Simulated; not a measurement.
The numbers below are computed, except where a source is named.
The curium ion Cm31+, configuration [Kr] 4d10 4f14 5s2 5p3 (the NIST ground configuration).

Code: a radial shooting solver on a logarithmic mesh with Libxc functionals. Model: scalar-relativistic Kohn-Sham, BLYP, spin-polarised, spherical densities, finite nucleus; open shells are filled with parallel spins first (spin-orbit coupling, left out, can overturn this in heavy ions); Fermi nuclear charge, rms radius 5.8153 fm.

Energy parts (eV):
part                       energy
total                  -837478.47
kinetic                1004266.38
electron-nucleus      -2076411.34
Hartree                 247600.61
exchange-correlation    -12934.12

Orbitals (lengths in bohr, moments of r in powers of bohr; <r^-3> diverges for s and p1/2):
| orbital | occ. | eigenvalue (eV) | <r^-3> | <r> | <r^4> |
|---|---|---|---|---|---|
| 1s up | 1 | -129633.7 | - | 0.01280 | 1.557e-07 |
| 1s down | 1 | -129632.6 | - | 0.01280 | 1.557e-07 |
| 2s up | 1 | -25384.78 | - | 0.05370 | 0.00002084 |
| 2s down | 1 | -25384.17 | - | 0.05370 | 0.00002084 |
| 2p up | 3 | -20941.99 | 57090 | 0.05063 | 0.00001981 |
| 2p down | 3 | -20941.08 | 57090 | 0.05063 | 0.00001981 |
| 3s up | 1 | -7158.687 | - | 0.1385 | 0.0007299 |
| 3s down | 1 | -7157.963 | - | 0.1385 | 0.0007298 |
| 3p up | 3 | -5936.207 | 14130 | 0.1436 | 0.0008973 |
| 3p down | 3 | -5935.418 | 14130 | 0.1436 | 0.0008972 |
| 3d up | 5 | -4944.589 | 1510 | 0.1309 | 0.0006943 |
| 3d down | 5 | -4943.821 | 1510 | 0.1309 | 0.0006942 |
| 4s up | 1 | -2502.435 | - | 0.2968 | 0.01403 |
| 4s down | 1 | -2501.150 | - | 0.2968 | 0.01401 |
| 4p up | 3 | -2099.615 | 3878 | 0.3204 | 0.01956 |
| 4p down | 3 | -2098.226 | 3880 | 0.3202 | 0.01949 |
| 4d up | 5 | -1719.560 | 384.8 | 0.3295 | 0.02344 |
| 4d down | 5 | -1717.991 | 385.5 | 0.3292 | 0.02328 |
| 4f up | 7 | -1328.582 | 89.37 | 0.3175 | 0.02290 |
| 4f down | 7 | -1326.965 | 89.62 | 0.3169 | 0.02264 |
| 5s up | 1 | -1169.709 | - | 0.5724 | 0.1799 |
| 5s down | 1 | -1162.396 | - | 0.5715 | 0.1796 |
| 5p up | 3 | -1023.475 | 1238 | 0.6224 | 0.2539 |
| 5p down | 0 | -1015.708 | 1241 | 0.6226 | 0.2555 |

The highest occupied level is 5p up at -1023.5 eV. The electron density at the nucleus is 9.658e+06 e/bohr^3 (large components only). The spin density at the nucleus is -116.8 e/bohr^3 (1s -51.0, 2s 16.8, 3s 19.8, 4s 5.0, 5s -107.5). Spin moment in Bohr magnetons: 3.

The run behind this took 0.27 s of wall time on one thread (processor not recorded).
